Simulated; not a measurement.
Consider the ligand exchange at the Al–O bond: `CC[O][Al]([F])[F]` + H₂S → `[F][Al]([F])[SH]` + `CCO`.

Calculated with an electronic-structure code (gas phase, PBE0-D4/def2-TZVP geometries, no zero-point term in ΔE). CCSD(T)/CBS is the MP2 limit (def2-TZVPP, def2-QZVPP) plus CCSD(T) − MP2 in def2-TZVPP, frozen cores. This one scheme is used for every species. Functionals use def2-TZVPP. One conformer a species, not always the lowest.

Task: Is it downhill or uphill in electronic energy at CCSD(T)/CBS, and by how much? (Estimate.)

Result: the program gave: Uphill: ΔE = +0.20 eV.

Task: What do these levels give: B97M-V, r2SCAN0-D4, CAM-B3LYP-D4, B2PLYP, CCSD(T)/def2-TZVPP, HF/def2-QZVPP? (Estimate.)

Result: Computed: B97M-V 0.16, r2SCAN0-D4 0.17, CAM-B3LYP-D4 0.28, B2PLYP 0.23, CCSD(T)/def2-TZVPP 0.22, HF/def2-QZVPP 0.27 eV.

Largest T1 diagnostic among the species: 0.012.

From BLYP to BHLYP (50 % exact exchange), in def2-TZVPP and without D4, ΔE moves by +0.04 eV. In def2-TZVPP, CCSD(T) changes the Hartree–Fock value by −0.03 eV (the triples alone add −0.02 eV) and MP2 changes it by −0.04 eV.

Wall-clock times of runs on species here (3 to 11 atoms): PBE0-D4/def2-TZVPP single point (4 runs), 0.25 to 2.5 s each; PBE0-D4/def2-TZVP vibrational analysis (4 runs), 2.9 s to 2.4 min each. They ran on 2 to 4 threads of Arm Neoverse V2 (where recorded). Some hosts were shared, and the program was a development build.
